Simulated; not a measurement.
`[AlH2][CH2][SiH2]CCl` + CH₄ → `C[SiH2][CH2][AlH2]` + `CCl`  (formal exchange of groups at the Si–C bond)

Program: an electronic-structure code. Geometries: PBE0-D4/def2-TZVP. ΔE: electronic, gas phase. CCSD(T)/CBS is the MP2 limit (def2-TZVPP, def2-QZVPP) plus CCSD(T) − MP2 in def2-TZVPP, frozen cores. This one scheme is used for every species. DFT in def2-TZVPP. Each species was taken in one conformer, which may not be the lowest.

Problem. Is it downhill or uphill in electronic energy at CCSD(T)/CBS, and by how much? (Best estimate.)

Solution. Computed: Uphill: ΔE = +3.2 kJ/mol.

Problem. What do these levels give: r2SCAN-D4, ωB97X-V, HF/def2-TZVPP, MP2/def2-TZVPP, HF/def2-QZVPP, MP2/CBS(def2)? (Estimate.)

Solution. The program gave: r2SCAN-D4 2.6, ωB97X-V 1.6, HF/def2-TZVPP -2.9, MP2/def2-TZVPP 4.3, HF/def2-QZVPP -3.4, MP2/CBS(def2) 4.6 kJ/mol.

Largest T1 diagnostic among the species: 0.010.

The D4 term adds +3.6 kJ/mol with B3LYP and +2.1 kJ/mol with PBE0; it sums over pairs of atoms, weighted by their polarisabilities, and B3LYP, whose exchange is more repulsive, gets the larger term. In def2-TZVPP, CCSD(T) changes the Hartree–Fock value by +5.9 kJ/mol (the triples alone add +1.5 kJ/mol) and MP2 changes it by +7.2 kJ/mol.

B3LYP here is the variant with VWN-RPA as its local correlation; programs differ in this.

Wall-clock times of runs on species here (5 to 13 atoms): PBE0-D4/def2-TZVPP single point (4 runs), 0.25 to 12 s each on 2 to 4 threads; MP2/def2-QZVPP single point (2 runs), 18 to 83 s each on 4 threads. They ran on AMD EPYC 7571 or Intel Xeon Platinum 8488C (where recorded). Some hosts were shared with other jobs. The program was a development build.
